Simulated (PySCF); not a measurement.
Distorted geometries of Nd(HCOO)3

Nd(HCOO)3 (singlet in the valence; each metal's 4f electrons, 3 of them, lie in its core potential, out of spins and levels). PySCF 2.14.0, RKS BP86, Nd lcecp-1-SVP with ECP49, O def2-SVP, C def2-SVP, H def2-SVP; non-relativistic Hamiltonian with scalar-relativistic core potentials where named; density fitting; no spin-orbit coupling. Relaxed geometry:

```xyz
13

Nd    0.0000    0.0000    0.0000
O     2.1376    0.1346    1.1079
O     2.1376   -0.1346   -1.1079
C     2.7580    0.0000    0.0000
H     3.8788    0.0000    0.0000
O    -1.1853    1.7839    1.1079
O    -0.9522    1.9185   -1.1079
C    -1.3790    2.3885    0.0000
H    -1.9394    3.3591    0.0000
O    -0.9522   -1.9185    1.1079
O    -1.1853   -1.7839   -1.1079
C    -1.3790   -2.3885    0.0000
H    -1.9394   -3.3591    0.0000
```

Q: Order these distorted geometries by energy above the relaxed one, lowest first.
A.
```xyz
13

Nd    0.0288    0.1205   -0.0210
O     2.2012    0.1668    1.1835
O     2.0840   -0.1756   -1.0507
C     2.8298   -0.0452    0.1265
H     3.8963    0.0493   -0.0962
O    -1.2018    1.6797    1.2002
O    -0.9404    1.9211   -1.1680
C    -1.3823    2.3458   -0.1131
H    -1.8246    3.3397    0.0509
O    -1.0289   -1.9031    1.0379
O    -1.2002   -1.8224   -1.0660
C    -1.4342   -2.3309   -0.0423
H    -2.0276   -3.3456   -0.0416
```
B.
```xyz
13

Nd    0.0080   -0.0081   -0.1102
O     2.2170    0.1028    1.1606
O     2.1998   -0.0763   -1.0424
C     2.6121    0.0239    0.1305
H     3.7920   -0.0670   -0.1387
O    -1.1582    1.8641    0.9825
O    -0.8478    2.0335   -1.0894
C    -1.4126    2.5060    0.0034
H    -1.9048    3.2446   -0.1310
O    -1.0064   -2.0293    1.1781
O    -1.1126   -1.6923   -1.2062
C    -1.5750   -2.4276    0.1317
H    -1.8113   -3.4744    0.1312
```
C.
```xyz
13

Nd   -0.0118    0.0016   -0.0135
O     2.1665    0.1196    1.1551
O     2.1193    0.0243   -0.9844
C     2.7538   -0.0440   -0.1159
H     3.9369   -0.0314   -0.0116
O    -1.2797    1.6250    1.0328
O    -0.8757    2.0156   -1.1709
C    -1.3192    2.4032    0.0388
H    -1.9129    3.2668   -0.0030
O    -0.9779   -2.0961    1.0314
O    -1.2522   -1.7148   -1.0088
C    -1.3463   -2.3147   -0.0172
H    -2.0008   -3.2551    0.0673
```

A: A (1.98 eV), C (4.23 eV), B (5.34 eV).

Q: Which forces (eV/Å) act in the one that lies 1.98 eV up?

A: 
```
Nd  -0.13 -2.40  0.70
O    0.61 -0.21  0.72
O    2.12  0.08  2.71
C   -3.50  0.60 -4.06
H    0.90 -0.28  0.62
O   -0.30  1.82 -4.99
O    0.25 -0.45 -1.79
C    0.08 -0.51  6.61
H   -0.49  0.39 -0.36
O    1.24  1.59  3.52
O    1.58  4.29 -8.31
C   -2.71 -5.85  4.52
H    0.37  0.91  0.12
```
Forces carry noise of the integration grid, about 0.01 to 0.03 eV/Å.

An lcecp potential fixes the number of 4f electrons, so in runs with it no electron can move into or out of that shell.

Time and hardware: 4 timed runs behind this (inputs of 13 atoms) took 8.6 to 98 s of wall time each, on 4 threads of Arm Neoverse V2. The hosts were shared with other jobs.
